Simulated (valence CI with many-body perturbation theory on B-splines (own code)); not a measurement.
# Questions on Bk XCII

Method: configuration interaction combined with many-body perturbation theory (CI+MBPT): four valence electrons over a frozen Dirac-Fock core [He], a basis of 11 s, 11 p, 10 d, 8 f, 5 g, 2 h functions for each j, with the one-electron correlation potential Σ1 (screened to all orders), the two-electron term Σ2, the three-electron term Σ3, Breit, model QED; selected single and double excitations, second order for the rest, scaled by the run's own slope (own B-spline code, finite nucleus).

No measured spectrum was set against this ion. As an estimate, large intervals hold to a few tenths of a per cent, small ones and those within an open d or f shell to about a per cent. Among the levels kept, up to 990 cm⁻¹ of a level comes from second order outside the variational space, and about a tenth of that is noise between levels of different J, which matters for small intervals.

Levels are named by their leading jj configuration (3d3/2^4 stands for four electrons in 3d with j = 3/2), which in mixed levels can hold well under half, so a name can repeat and another be missing.

Rates and lifetimes use the calculated energies. Strong lines usually hold to 10 to 20 %, long lifetimes can be off by a factor of two.

(1) What is the ground level?

(2) How well does LS coupling describe the low levels?

(3) Name the longest-lived excited levels whose lifetime is computed, and their main decay.

(4) Where does the other parity begin?

(5) Among levels below 29771 eV, which E1 lines absorb most strongly from the ground level?

(6) What is the ionisation energy?

Answers

(1) (2s^2 2p1/2^2) J=0, composition 67 % 2s²2p² ³P + 33 % 2s²2p² ¹S.

(2) Among the lowest 20 levels the leading LS term, summed over configurations, holds 69 % on average. For single configurations the figures are 69 % in LS and 100 % in jj coupling. Terms mix most in the J = 1 level at 5815 eV, where the leading one holds 32 %.

(3) (2s^2 2p1/2 2p3/2) J=2 at 5216 eV lives 70.6 ps, mostly by E2 to (2s^2 2p1/2^2) J=0; (2s 2p1/2^2 2p3/2) J=2 at 5685 eV lives 14.3 ps, mostly by E1 to (2s^2 2p1/2 2p3/2) J=1.

(4) At (2s 2p1/2^2 2p3/2) J=2, 5685 eV.

(5) to (2s^2 2p1/2 3d3/2) J=1 at 0.05594 nm, f = 0.930; to (2s 2p1/2^2 2p3/2) J=1 at 0.2132 nm, f = 0.450; to (2s 2p1/2^2 3p1/2) J=1 at 0.05920 nm, f = 0.285.

(6) 35517 eV; NIST lists 35500 ± 300 eV (theoretical).

Cost: the calculation behind this needed 98 s of wall time on one thread of Arm Neoverse V1. The host was shared, so the time is rough.
